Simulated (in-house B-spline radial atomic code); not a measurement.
The outermost shell (largest non-relativistic mean radius) with and without relativity; Dirac values are averaged over j. Computed with a B-spline radial code for spherical atoms: non-relativistic Hartree-Fock and Dirac-Hartree-Fock, averages of the configuration (point nuclei without relativity, finite nuclei with it).

```tsv
ion	configuration	outermost shell	radius non-relativistic (bohr)	radius Dirac (bohr)	radius change (%)	level non-relativistic (eV)	level Dirac (eV)	spin-orbit splitting (eV)
Fe2+	[Ar] 3d6	3d	1.0551	1.0599	0.45814	-34.760	-34.516	0.16335
Ru2+	[Kr] 4d6	4d	1.4997	1.5136	0.92705	-30.681	-30.216	0.37471
Os2+	[Xe] 4f14 5d6	5d	1.6519	1.6826	1.8579	-29.331	-28.27	1.1072
Hs2+	[Rn] 5f14 6d5 7s1	7s	3.2016	2.5556	-20.175	-20.279	-26.69	-
```

Cost: 8 timed runs behind this took 0.05 to 2.2 s of wall time each (median 0.66 s), on one thread (processor not recorded).
